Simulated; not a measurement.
A set of 12 reactions (group exchange), with CCSD(T)/CBS values in kJ/mol:

| reaction | ΔE |
| --- | --- |
| `C[Si](O)(O)O` + `C#CO[SiH2]F` → `O[Si](O)(O)O[SiH2]F` + `C#CC` | -215.9 |
| `C=CCN[SiH2]Cl` + `O[SiH2][SiH2]O` → `C=C[SiH](O)[SiH2]O` + `CN[SiH2]Cl` | -26.8 |
| `BB(F)BF` + `C=CC(=C)F` → `B/C=C(\F)C=C` + `FBBF` | -59.3 |
| `N#[C][In]([F])[Cl]` + CH₄ → `[CH3][In]([Cl])[C]#N` + H–F | 47.5 |
| `C#C[SiH2]P` + `BC` → `BCC#C` + `[SiH3]P` | 61.7 |
| `F[SiH2][O][ZnH]` + CH₄ → `C[SiH2][O][ZnH]` + H–F | 162.4 |
| `C=C([SiH3])S` + `[SiH3]Cl` → `C=C(S)[SiH2]Cl` + SiH₄ | -6.8 |
| `N[SiH]1N=C1F` + CH₄ → `C[SiH]1N=C1F` + NH₃ | 71.7 |
| `[SiH3][GeH3]` + `B[SiH2]O` → `B[SiH](O)[SiH3]` + GeH₄ | 14.7 |
| `[NH2][GeH]([OH])[SH]` + `C#C` → `C#[C][GeH]([NH2])[SH]` + H₂O | 18.1 |
| `CB(C)[SiH2]N` + CH₄ → `C[SiH2]B(C)C` + NH₃ | 43.6 |
| `B[B]([SiH3])[SnH3]` + CH₄ → `C[B]([SiH3])[SnH3]` + BH₃ | 44.4 |

Isolated molecules relaxed with PBE0-D4/def2-TZVP; ΔE leaves out vibrations. CCSD(T)/CBS adds triple-zeta CCSD(T) − MP2 to the extrapolated MP2 energy (def2 sets, frozen cores). This one scheme is used for every species. DFT in def2-TZVPP. B3LYP here is the variant with VWN-RPA as its local correlation; programs differ in this. def2 core potentials past Kr. For Ge, In, Sn outer-core shells are correlated without core-valence functions, which leaves a few kJ/mol of doubt a bond. Scalar relativity is left out up to krypton. One conformer a species, not always the lowest.

(1) Give the mean, mean absolute and largest difference (level minus CCSD(T)/CBS, kJ/mol) for: PBE-D4, r2SCAN-D4, B3LYP-D4, PBE, PBE0, B3LYP, HF/def2-TZVPP, MP2/def2-TZVPP, SCS-MP2/def2-TZVPP, CCSD(T)/def2-TZVPP, HF/def2-QZVPP, MP2/def2-QZVPP, SCS-MP2/def2-QZVPP, HF/CBS(def2). (An estimate is asked.)

The largest T1 diagnostic in the set is 0.016, for `B[B]([SiH3])[SnH3]` (customary mark 0.02).

CCSD(T)/CBS is a level of theory with its own doubt, and the functionals carry their triple-zeta basis error, so these figures describe this set and don't rank the functionals.

Results:

(1) The program gave:
| level | mean | mean absolute | largest |
| --- | --- | --- | --- |
| PBE-D4 | 1.8 | 8.3 | 27.5 |
| r2SCAN-D4 | 3.8 | 5.3 | 16.1 |
| B3LYP-D4 | 2.4 | 4.2 | 9.8 |
| PBE | 3.3 | 8.5 | 29.0 |
| PBE0 | 1.6 | 5.2 | 18.1 |
| B3LYP | 4.8 | 5.7 | 14.2 |
| HF/def2-TZVPP | 3.6 | 12.3 | -27.7 |
| MP2/def2-TZVPP | -1.7 | 3.2 | -10.5 |
| SCS-MP2/def2-TZVPP | -0.2 | 3.4 | -11.0 |
| CCSD(T)/def2-TZVPP | -0.4 | 1.1 | -2.3 |
| HF/def2-QZVPP | 3.8 | 12.9 | 27.7 |
| MP2/def2-QZVPP | -1.4 | 3.0 | -9.9 |
| SCS-MP2/def2-QZVPP | 0.1 | 3.5 | -9.8 |
| HF/CBS(def2) | 3.9 | 12.9 | 27.9 |

Wall-clock times of runs on species here (2 to 16 atoms): PBE-D4/def2-TZVPP single point (42 runs), 0.2 to 23 s each on 2 to 4 threads, plus one NVIDIA H100 GPU for 3 of the runs; B3LYP-D4/def2-TZVPP single point (42 runs), 0.25 to 17 s each on 2 to 4 threads, plus one NVIDIA H100 GPU for 3 of the runs; MP2/def2-QZVPP single point (27 runs), 4.4 to 58 s each on 2 to 4 threads, plus one NVIDIA H100 GPU for 3 of the runs; PBE0-D4/def2-TZVP vibrational analysis (34 runs), 0.8 s to 4.3 min each on 2 to 4 threads, plus one NVIDIA H100 GPU for 2 of the runs. They ran on various AMD EPYC, Arm Neoverse and Intel Xeon processors (where recorded). Some hosts and some GPUs were shared, so the times are rough. The program was a development build.
